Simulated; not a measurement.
The numbers below are computed, except where a source is named.
Nd II, 59 electrons, occupied as [Xe] 4f4 5d1 (not the ground configuration). Code: a radial shooting solver on a logarithmic mesh with Libxc functionals. Model: scalar-relativistic Kohn-Sham, r2SCAN, spin-polarised, spherical densities, finite nucleus; open shells are filled with parallel spins first (spin-orbit coupling, left out, can overturn this in heavy ions); meta-GGA in the generalised Kohn-Sham scheme; Fermi nuclear charge, rms radius 4.9123 fm.

Normalised radial functions P(r) = r R(r), r in bohr:

r           5s up
0.001835   0.0595
0.002527   0.0758
0.003453   0.0941
0.004755   0.1145
0.006496   0.1335
0.008874   0.1470
0.01222    0.1475
0.0167     0.1247
0.02299    0.0665
0.03141   -0.0276
0.04291   -0.1427
0.0591    -0.2309
0.08074   -0.2098
0.1112    -0.0250
0.1519     0.2385
0.2075     0.3453
0.2858     0.0761
0.3904    -0.3810
0.5376    -0.4807
0.7345     0.0497
1.003      0.7361
1.382      0.9680
1.888      0.6814
2.6        0.2803
3.552      0.0664
4.852      0.0078
6.682      0.0003
9.129      0.0000
12.57      0.0000
17.17      0.0000

5s up: eigenvalue -46.476 eV, 4 radial nodes at r = 0.0290, 0.115, 0.301, 0.719 bohr, <r> = 1.48 bohr, 90 % of the charge inside 2.13 bohr.

Time and hardware: the run behind this took 0.36 s of wall time on one thread (processor not recorded).
